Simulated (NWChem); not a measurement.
Molecule: Al$_{2}$N$_{2}$H$_{8}$; SMILES of its parts [AlH2][NH2].[AlH2][NH2]

```xyz
12

Al     0.0000    -1.4241     0.0473
Al     0.0000     1.4241     0.0473
N      1.3635     0.0000     0.0476
H      1.9759     0.0000    -0.7692
H      1.9760     0.0000     0.8644
H      0.0000    -2.1809     1.4519
H      0.0000    -2.1798    -1.3577
N     -1.3635     0.0000     0.0476
H     -1.9759     0.0000    -0.7692
H     -1.9760     0.0000     0.8644
H      0.0000     2.1809     1.4519
H      0.0000     2.1798    -1.3577
```
Atoms are numbered in this order, from 1.

Structure relaxed at the PBE0/def2-SVP level.

### Question
Give the principal values of the shielding tensors (ppm) of Al1, N3 from PBE/pcSseg-1, GIAO (NWChem), with their diamagnetic and paramagnetic parts as GIAO splits them.

### Answer
```
atom    σ11    σ22    σ33  isotropic  diamagnetic  paramagnetic
----  -----  -----  -----  ---------  -----------  ------------
Al1   382.7  397.0  435.8      405.2        795.8        -390.7
N3    220.8  230.3  248.7      233.3        312.5         -79.2
```
